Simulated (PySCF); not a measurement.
## Computed properties of Ga(H)(OH)2(NH3) (GaH₆NO₂), SMILES N.[OH][GaH][OH] (of its parts, which are bonded in the computed structure), neutral, multiplicity 1

Ga(H)(OH)2(NH3) (GaH₆NO₂), SMILES N.[OH][GaH][OH] (of its parts, which are bonded in the computed structure), neutral, multiplicity 1. The structure is a stationary point at TPSSh-D3(BJ)/def2-SVP. The structure was generated by enumeration; whether it is a known compound was not checked. One conformer was computed; it need not be the lowest. All values are computed for the isolated molecule unless a solvent is named; none is compared with measurement here.

**Structure.** All 24 harmonic modes at TPSSh-D3(BJ)/def2-SVP (PySCF) are real, so it is a minimum.

**Vibrations.** The strongest infrared lines (harmonic, unscaled, degenerate partners summed) lie at 1973 cm⁻¹ (206 km/mol, H 99 %), 1158 cm⁻¹ (191 km/mol, H 82 %, N 18 %), 654 cm⁻¹ (149 km/mol, H 78 %, N 8 %). The softest mode is at 37 cm⁻¹ and the zero-point energy is 44.6 kcal/mol.

**Electronic structure.** ωB97X/def2-TZVP (PySCF) places the frontier levels at -10.01 and 2.26 eV, a gap of 12.27 eV, and gives a dipole moment of 3.71 D and a mean polarisability of 44.5 bohr³. PBE/def2-TZVP (PySCF) at the same geometry gives -5.88 and -0.67 eV, so its gap is 7.06 eV narrower. An orbital gap is neither the optical nor the fundamental gap.

**Excitations.** TDDFT-PBE0/def2-SVPD (PySCF) has S1 at 6.38 eV (194 nm, f = 0.034, weak); the most intense of the 10 singlets computed lies at 7.67 eV (f = 0.09). T1 (TDA) is at 6.10 eV. TDDFT-PBE/def2-SVPD (PySCF) puts S1 at 5.17 eV. No vertical singlet excitation falls in the visible range (under 3.1 eV).

**NMR.** GIAO shifts at KT2/pcSseg-1 (PySCF) (non-relativistic, atoms alike by connectivity averaged): ¹H from 0.8 to 5.2 ppm against TMS.
